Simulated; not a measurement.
One change: `C[S][Mg][OH]` becomes `C[S][Mg][S]C`.

PBE0-D4/def2-TZVP geometries, multiplicity 1. Each molecule was computed in one conformer, which needn't be the lowest.

```csv
property,`C[S][Mg][OH]`
LUMO energy (ωB97M-V/def2-TZVPP) / eV,0.17
LUMO energy (PBE/def2-TZVPP) / eV,-1.85
HOMO energy (ωB97M-V/def2-TZVPP) / eV,-8.67
HOMO–LUMO gap (B3LYP/def2-TZVPP) / eV,4.84
size of the dipole moment (PBE/def2-TZVPP) / D,1.26
HOMO–LUMO gap (PBE0/def2-TZVPP) / eV,5.36
```

What does the change do to each property? (Best estimate.)

The calculation gave: 
| property | `C[S][Mg][S]C` | shift |
| --- | --- | --- |
| LUMO energy (ωB97M-V/def2-TZVPP) / eV | 0.11 | -0.06 |
| LUMO energy (PBE/def2-TZVPP) / eV | -1.92 | -0.07 |
| HOMO energy (ωB97M-V/def2-TZVPP) / eV | -8.76 | -0.09 |
| HOMO–LUMO gap (B3LYP/def2-TZVPP) / eV | 4.87 | 0.03 |
| size of the dipole moment (PBE/def2-TZVPP) / D | 1.58 | 0.32 |
| HOMO–LUMO gap (PBE0/def2-TZVPP) / eV | 5.35 | -0.01 |

The zero-point energy changes by 70.8 kJ/mol with +9 modes. Dipoles are sizes alone; their direction can turn.

B3LYP here is the variant with VWN-RPA as its local correlation; programs differ in this.

Positive LUMOs are unbound, so they and the gaps depend on the basis.

Wall times of runs on species here (8 to 11 atoms): PBE0-D4/def2-TZVPP single point (2 runs), 2.8 s each; PBE0-D4/def2-TZVP vibrational analysis (2 runs), 94 to 98 s each. They ran on 2 to 4 threads of Intel Xeon 6975P-C (where recorded). Some hosts were shared, so the times are rough. The program was a development build.
